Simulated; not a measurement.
A set of 12 reactions (hydrolysis), with CCSD(T)/CBS values in kJ/mol:

```
                                                  reaction      ΔE
              `[CH3][Mg][Cl]` + H₂O → `[OH][Mg][Cl]` + CH₄  -129.5
         `B[SiH2]CB[SiH3]` + H₂O → `B[SiH2]O` + `CB[SiH3]`   -15.7
                     `O=CCC1CO1` + H₂O → `OCC1CO1` + `C=O`    77.7
                       `Cc1cccs1` + H₂O → `Oc1cccs1` + CH₄    52.6
               `FCC(F)CC(F)F` + H₂O → `OC(F)F` + `CC(F)CF`     0.1
                        `CB(O)CO` + H₂O → `CB(O)O` + CH₃OH  -124.0
         `CN[SiH2][SiH2]N` + H₂O → `CN[SiH2]O` + `N[SiH3]`  -115.5
`[SiH3][SiH2][InH2]` + H₂O → `[OH][InH2]` + `[SiH3][SiH3]`    -2.8
       `[F][Al]([F])[Cl]` + H₂O → `[OH][Al]([F])[F]` + HCl    22.9
                       `N=CC(N)BF` + H₂O → `OBF` + `N=CCN`  -152.3
           `C=[CH][InH][F]` + H₂O → `[OH][InH][F]` + `C=C`   -33.0
                     `NC(O)(O)F` + H₂O → `OC(O)(O)F` + NH₃    10.5
```

Program: an electronic-structure code. Geometries: PBE0-D4/def2-TZVP. ΔE: electronic, gas phase. CCSD(T)/CBS adds triple-zeta CCSD(T) − MP2 to the extrapolated MP2 energy (def2 sets, frozen cores). This one scheme is used for every species. DFT in def2-TZVPP. B3LYP here is the variant with VWN-RPA as its local correlation; programs differ in this. def2 core potentials past Kr. For In, Mg outer-core shells are correlated without core-valence functions, which leaves a few kJ/mol of doubt a bond. One conformer a species, not always the lowest. Close contacts that the SMILES don't draw, and that count in the energies: H···B 1.28 Å in `B[SiH2]CB[SiH3]`.

Question: Give the mean, mean absolute and largest difference (level minus CCSD(T)/CBS, kJ/mol) for: PBE-D4, PBE0-D4, B3LYP-D4, ωB97M-V, PBE, PBE0, B3LYP, HF/def2-TZVPP, MP2/def2-TZVPP, SCS-MP2/def2-TZVPP, CCSD/def2-TZVPP, CCSD(T)/def2-TZVPP, SCS-MP2/def2-QZVPP, CCSD/CBS(def2). (An estimate is asked.)

Answer: the program gave:
| level | mean | mean absolute | largest |
| --- | --- | --- | --- |
| PBE-D4 | 4.3 | 10.1 | 46.5 |
| PBE0-D4 | 3.5 | 8.5 | 32.2 |
| B3LYP-D4 | -6.5 | 6.6 | -17.3 |
| ωB97M-V | -3.6 | 4.3 | -12.6 |
| PBE | 0.3 | 9.3 | 32.6 |
| PBE0 | -0.1 | 7.6 | 20.1 |
| B3LYP | -12.9 | 12.9 | -40.0 |
| HF/def2-TZVPP | -25.6 | 25.6 | -134.2 |
| MP2/def2-TZVPP | -0.9 | 4.2 | 10.0 |
| SCS-MP2/def2-TZVPP | -7.3 | 7.3 | -22.3 |
| CCSD/def2-TZVPP | -5.9 | 6.2 | -25.8 |
| CCSD(T)/def2-TZVPP | -3.1 | 3.6 | -5.9 |
| SCS-MP2/def2-QZVPP | -5.7 | 6.0 | -19.8 |
| CCSD/CBS(def2) | -2.8 | 2.8 | -20.0 |

The largest T1 diagnostic in the set is 0.017, for `[OH][InH][F]` (customary mark 0.02).

CCSD(T)/CBS is a level of theory with its own doubt, and the functionals carry their triple-zeta basis error, so these figures describe this set and don't rank the functionals.

Wall times of runs on species here (2 to 15 atoms): PBE0-D4/def2-TZVPP single point (36 runs), 0.2 to 12 s each on 2 to 4 threads, plus one NVIDIA H100 GPU for 2 of the runs; B97M-V/def2-TZVPP single point (31 runs), 0.55 to 16 s each on 2 to 4 threads, plus one NVIDIA H100 GPU for one of the runs; CCSD(T)/def2-TZVPP single point (36 runs), 0.25 s to 5.7 min each on 2 to 4 threads, plus one NVIDIA H100 GPU for 6 of the runs; PBE0-D4/def2-TZVP vibrational analysis (31 runs), 0.8 s to 4.8 min each on 2 to 4 threads, plus one NVIDIA H100 GPU for one of the runs. They ran on various AMD EPYC, Arm Neoverse and Intel Xeon processors (where recorded). Some hosts and some GPUs were shared with other jobs. The program was a development build.
